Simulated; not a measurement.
Program: an electronic-structure code. Geometries: PBE0-D4/def2-TZVP. ΔE: electronic, gas phase. CCSD(T)/CBS is the MP2 limit (def2-TZVPP, def2-QZVPP) plus CCSD(T) − MP2 in def2-TZVPP, frozen cores. Functionals use def2-TZVPP. For Br outer-core shells are correlated without core-valence functions, which leaves a few kJ/mol of doubt a bond. Scalar relativity is left out up to krypton. Each species was taken in one conformer, which may not be the lowest.

Reaction (formal exchange of groups at the Si–Br bond): `[ZnH][O][SiH2]Br` + `CC(Br)Br` → `C[SiH2][O][ZnH]` + `BrC(Br)Br`

`[ZnH][O][SiH2]Br`:

```xyz
7

Zn    1.605    0.861    0.692
O    -0.011    0.141    1.004
Si   -1.009   -0.490   -0.082
Br   -0.021   -0.321   -2.105
H     2.972    1.489    0.557
H    -1.252   -1.935    0.128
H    -2.285    0.253   -0.194
```

`CC(Br)Br`:

```xyz
8

C     0.828    0.139   -0.064
C    -0.656   -0.085   -0.102
Br   -1.588    1.231    0.977
Br   -1.103   -1.886    0.466
H     1.212    0.033    0.951
H     1.326   -0.589   -0.707
H     1.056    1.145   -0.422
H    -1.077    0.013   -1.098
```

`C[SiH2][O][ZnH]`:

```xyz
10

C    -0.054    1.743    0.350
Si   -0.166   -0.098    0.613
O     0.215   -0.890   -0.752
Zn    0.372   -2.445   -1.568
H    -0.311    2.276    1.270
H     0.957    2.034    0.058
H    -0.743    2.067   -0.434
H    -1.551   -0.448    1.056
H     0.756   -0.491    1.723
H     0.525   -3.747   -2.317
```

`BrC(Br)Br`:

Cartesian coordinates in Å:
```
Br -0.299 -1.054 -1.541
C 0.046 0.103 -0.045
Br -1.570 0.567 0.886
Br 1.364 -0.639 1.142
H 0.459 1.022 -0.442
```

CCSD(T)/CBS gives +168.0 kJ/mol.

Another level gave +157.7 kJ/mol. Which?
A. PBE-QIDH/def2-TZVPP
B. RPA@PBE/def2-TZVPP
C. BLYP/def2-TZVPP
D. ωB97X-V/def2-TZVPP

B. RPA@PBE/def2-TZVPP 157.7, PBE-QIDH 170.8, ωB97X-V 165.8, BLYP 148.4 kJ/mol.

What do rigid-rotor, harmonic-oscillator terms from PBE0-D4/def2-TZVP frequencies (298.15 K, 1 bar) make of the CCSD(T)/CBS value? (Estimate.)

The calculation gave: ΔZPE = -8.4 kJ/mol, ΔH = +161.3 kJ/mol, ΔS = 4 J/(mol·K), ΔG = +160.0 kJ/mol. Modes under 50 cm⁻¹ make the entropy rough.

Largest T1 diagnostic among the species: 0.015.

Leaving LDA and LC-ωPBE aside and taking each functional with its dispersion term where it has one, the values, not all of them listed here, spread over 23.5 kJ/mol, from BLYP-D4 to r2SCAN0-D4. LDA lies +4.7 kJ/mol from PBE without D4. From PBE to PBE0 (25 % exact exchange), in def2-TZVPP and without D4, ΔE moves by +11.0 kJ/mol. At CCSD(T), def2-SVP lies +10.3 kJ/mol from the extrapolated value and def2-TZVPP −3.8 kJ/mol.

Wall-clock times of runs on species here (5 to 10 atoms): BLYP-D4/def2-TZVPP single point (4 runs), 1.9 to 3 s each on 2 to 4 threads; PBE0-D4/def2-TZVPP single point (4 runs), 3.1 to 4.6 s each on 2 to 4 threads; wB97X-V/def2-TZVPP single point (4 runs), 7.5 to 11 s each on 2 to 4 threads; CCSD(T)/def2-SVP single point (2 runs), 8.5 to 11 s each on 4 threads; PBE0-D4/def2-TZVP relaxation (4 runs), 21 to 55 s each on 2 to 4 threads, plus one NVIDIA H100 GPU for one of the runs; CCSD(T)/def2-TZVPP single point (2 runs), 2.3 to 2.4 min each on 4 threads. They ran on various AMD EPYC and Arm Neoverse processors. The hosts and some GPUs were shared, and the program was a development build.
